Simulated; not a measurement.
Reactions of C3H10BN, SMILES `CBN(C)C`.

Computed with an electronic-structure code on PBE0-D4/def2-TZVP structures; ΔE is electronic, products minus reactants. CCSD(T)/CBS is the MP2 limit (def2-TZVPP, def2-QZVPP) plus CCSD(T) − MP2 in def2-TZVPP, frozen cores. This one scheme is used for every species, atoms too. Double bonds are as drawn, so ΔE can hold a change between cis and trans. DFT in def2-TZVPP. Open shells (•) are unrestricted, without spin–orbit coupling. Spin–orbit coupling would lower the free atoms: a little for B, C. For Ge outer-core shells are correlated without core-valence functions, so the limit isn't a true one: a few kJ/mol of doubt a bond, and 10 to 20 or more in all where bonds break to atoms. Scalar relativity is left out up to krypton. One conformer a species, not always the lowest.

| reaction | HF/CBS(def2) (kcal/mol) | ωB97M-V (kcal/mol) | CCSD(T)/CBS(def2) (kcal/mol) |
| --- | --- | --- | --- |
| `CBN(C)C` + `C[CH2][Ge][OH]` → `C[CH2][Ge][O]C` + `BN(C)C` | 17.8 | 21.6 | 21.4 |
| `CBN(C)C` → `CNB(C)C` | -15.2 | -15.8 | -15.4 |
| `CBN(C)C` + `O/C=C\F` → `CB/C(F)=C\O` + `CNC` | 27.2 | 28.8 | 30.3 |
| `CBN(C)C` + `OCO` → `CBOCO` + `CNC` | -2.9 | 1.7 | 2.5 |
| `CBN(C)C` + `CB(O)S` → `CSB(C)O` + `BN(C)C` | 11.4 | 11.9 | 11.5 |
| `CBN(C)C` → `BN(C)C` + `[CH2]` (triplet) | 76.8 | 114.0 | 113.2 |
| `CBN(C)C` → B• + 3 C• + 10 H• + N• | 1041.9 | 1388.8 | 1380.3 |
| `CBN(C)C` → `BC` + `C=NC` | 53.1 | 63.8 | 63.4 |
| `CBN(C)C` + `OB(F)F` → `COB(F)F` + `CBNC` | 2.2 | 5.8 | 6.8 |
| `CBN(C)C` + `BS` → `BSBC` + `CNC` | 16.3 | 20.0 | 19.5 |

Largest T1 diagnostic: 0.015, for `BS`.

Wall-clock times of runs on species here (3 to 15 atoms): PBE0-D4/def2-TZVPP single point (20 runs), 0.5 to 7.5 s each on 2 to 4 threads, plus one NVIDIA H100 GPU for one of the runs; PBE0-D4/def2-TZVP vibrational analysis (18 runs), 1.9 s to 5 min each on 2 to 4 threads, plus one NVIDIA H100 GPU for 2 of the runs. They ran on various AMD EPYC, Arm Neoverse and Intel Xeon processors (where recorded). Some hosts and some GPUs were shared, so the times are rough. The program was a development build.
